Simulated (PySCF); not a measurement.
Isomers of C7H8SSi, one GFN2-xTB conformer each. Single-point energies are computed at PBE0/pcSseg-1 (PySCF, gas phase, no added dispersion term), electronic only.

```csv
SMILES,GFN2-xTB relative energy (kcal/mol)
CC(=S)C#CC1=CC[SiH2]1,0.0
C#CC(=C=S)[SiH2]C1CC1,9.8
C#CC#C[C@H]1C[SiH2]CS1,6.0
C#CC1(C#C)C[SiH2]CS1,15.2
C#C[SiH2]/C(C#C)=C\SC,33.0
```

Conformers: `[CH:1]#[C:2][C:3](=[C:4]=[S:5])[SiH2:6][CH:7]1[CH2:8][CH2:9]1` with C2–C3–Si6–C7 171°, C3–Si6–C7–C8 -163°; `[CH:1]#[C:2][C:3]#[C:4][C@H:5]1[CH2:6][SiH2:7][CH2:8][S:9]1` with C4–C5–C6–Si7 74°, C5–C6–Si7–C8 21°, C6–Si7–C8–S9 11°, Si7–C8–S9–C5 -33°; `[CH:1]#[C:2][C:3]1([C:4]#[CH:5])[CH2:6][SiH2:7][CH2:8][S:9]1` with C2–C3–C6–Si7 -163°, C3–C6–Si7–C8 20°, C6–Si7–C8–S9 12°, Si7–C8–S9–C3 -33°; `[CH:1]#[C:2][SiH2:3]/[C:4]([C:5]#[CH:6])=[CH:7]\[S:8][CH3:9]` with C2–Si3–C4–C5 -100°, C4–C7–S8–C9 178°.

**Question.** What does PBE0/pcSseg-1 give for the same structures?

**Answer.** 
| SMILES | PBE0/pcSseg-1 E (Eh) | PBE0/pcSseg-1 (kcal/mol) | GFN2-xTB (kcal/mol) | point group |
| --- | --- | --- | --- | --- |
| CC(=S)C#CC1=CC[SiH2]1 | -958.47342 | 0.0 | 0.0 | near Cs |
| C#CC#C[C@H]1C[SiH2]CS1 | -958.46078 | 7.9 | 6.0 | C1 |
| C#CC(=C=S)[SiH2]C1CC1 | -958.45339 | 12.6 | 9.8 | C1 |
| C#CC1(C#C)C[SiH2]CS1 | -958.43845 | 21.9 | 15.2 | C1 |
| C#C[SiH2]/C(C#C)=C\SC | -958.43037 | 27.0 | 33.0 | C1 |

Both levels put the same isomer lowest; measured from each level's own lowest isomer, the values differ by up to 6.7 kcal/mol (C#CC1(C#C)C[SiH2]CS1: 15.2 against 21.9). As drawn, the lowest has a four-membered ring and a C=S bond, which the highest lacks.

**Question.** Which frontier levels, dipoles and rotational constants go with these structures?

**Answer.** 
```csv
SMILES,"HOMO (eV, PBE0/pcSseg-1)",LUMO (eV),dipole (D),"A, B, C (MHz)"
CC(=S)C#CC1=CC[SiH2]1,-6.21,-2.75,4.27,"3019, 441.7, 389.1"
C#CC#C[C@H]1C[SiH2]CS1,-6.53,-0.88,1.64,"1947, 686.7, 631.4"
C#CC(=C=S)[SiH2]C1CC1,-6.41,-2.31,1.63,"1371, 840.4, 552.5"
C#CC1(C#C)C[SiH2]CS1,-6.56,-0.36,1.73,"1694, 986.9, 929.1"
C#C[SiH2]/C(C#C)=C\SC,-6.18,-1.14,2.48,"1234, 846.5, 577.2"
```

Timing: 5 timed runs behind this (PBE0/pcSseg-1 NMR shielding; inputs of 17 atoms) took 24 to 71 s of wall time each (median 49 s), on one thread of various AMD EPYC and Arm Neoverse processors. The hosts were shared with other jobs.
